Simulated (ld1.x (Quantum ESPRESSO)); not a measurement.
## How hard is this niobium TM potential?

ld1.x (Quantum ESPRESSO) 7.5 input, shortened:

```
&input
   title='Nb', zed=41., rel=2, dft='BLYP', iswitch=3,
   config='[Kr] 4d3 5s2 5p0', rel_dist='average'
 /
 &inputp
   pseudotype=2, tm=.true., lloc=2,
   nlcc=.true., rcore=1.05
 /
3
5S  1  0   2.00   0.00  3.05  3.05  0.0
5P  2  1   0.00   0.00  5.54  5.54  0.0
4D  3  2   3.00   0.00  2.35  2.35  0.0
 &test
   configts(1)='4d3 5s2 5p0'
 /
```

Open shells are filled in proportion to 2j + 1 (rel_dist='average').

The pseudo-atom Hamiltonian at the reference potential is diagonalised in spherical Bessel functions j_l(qr) that vanish at 20 bohr, with q² up to the cutoff. All-electron valence levels (Ry): 5s -0.3352, 5p1/2 -0.1052, 5p3/2 -0.0973, 4d3/2 -0.3356, 4d5/2 -0.3227.

Task: How do the lowest levels (Ry) of each channel move with the cutoff, and are there ghosts?

Result:

```
cutoff (Ry)     s #1     s #2     s #3  p1/2 #1  p1/2 #2  p1/2 #3  p3/2 #1  p3/2 #2  p3/2 #3  d3/2 #1  d3/2 #2  d5/2 #1  d5/2 #2    f #1    f #2  Σ f·Δε (mRy)
          8  -2.6883  -0.3330  -0.0019  -0.1052   0.0382   0.1613  -0.0973   0.0398   0.1602  -0.0612   0.0572  -0.0612   0.0572  0.0974  0.2196         804.1
         10  -3.2603  -0.3342  -0.0019  -0.1052   0.0358   0.0705  -0.0973  -0.0579   0.0411  -0.1166   0.0529  -0.1166   0.0529  0.0974  0.2196         635.5
         12  -3.6265  -0.3349  -0.0020  -0.1732  -0.1052   0.0388  -0.3110  -0.0973   0.0405  -0.1761   0.0503  -0.1761   0.0503  0.0974  0.2195         456.0
         15  -3.8339  -0.3351  -0.0020  -0.4372  -0.1052   0.0386  -0.5786  -0.0973   0.0403  -0.2297   0.0486  -0.2297   0.0486  0.0974  0.2195         294.5
         18  -3.9649  -0.3351  -0.0020  -0.5440  -0.1052   0.0386  -0.6848  -0.0973   0.0403  -0.2869   0.0474  -0.2869   0.0474  0.0974  0.2195         123.0
         21  -3.9929  -0.3352  -0.0020  -0.6077  -0.1052   0.0385  -0.7474  -0.0973   0.0403  -0.3085   0.0469  -0.3085   0.0469  0.0974  0.2195          58.3
         25  -4.0022  -0.3352  -0.0020  -0.6511  -0.1052   0.0385  -0.7896  -0.0973   0.0403  -0.3200   0.0467  -0.3200   0.0467  0.0974  0.2195          23.6
         30  -4.0048  -0.3352  -0.0020  -0.6632  -0.1052   0.0385  -0.8011  -0.0973   0.0403  -0.3265   0.0466  -0.3265   0.0466  0.0974  0.2195           4.1
         35  -4.0049  -0.3352  -0.0020  -0.6651  -0.1052   0.0385  -0.8028  -0.0973   0.0403  -0.3277   0.0466  -0.3277   0.0466  0.0974  0.2195           0.4
         40  -4.0052  -0.3352  -0.0020  -0.6652  -0.1052   0.0385  -0.8028  -0.0973   0.0403  -0.3278   0.0466  -0.3278   0.0466  0.0974  0.2195           0.2
         45  -4.0055  -0.3352  -0.0020  -0.6652  -0.1052   0.0385  -0.8029  -0.0973   0.0403  -0.3278   0.0466  -0.3278   0.0466  0.0974  0.2195           0.1
        400  -4.0060  -0.3352  -0.0020  -0.6656  -0.1052   0.0385  -0.8032  -0.0973   0.0403  -0.3278   0.0466  -0.3278   0.0466  0.0974  0.2195           0.0
```

Result: ghost states, extra bound levels that the all-electron valence spectrum of the same l lacks: s at -54.5 eV, p3/2 at -10.9 eV, p1/2 at -9.1 eV (a true bound ghost makes a file unfit for plane-wave use); 10 mRy is reached at 30 Ry and 1 mRy at 35 Ry.

Its largest configuration-test error is -760 meV.

Time and hardware: the run behind this took 1.5 s on one thread (processor not recorded).
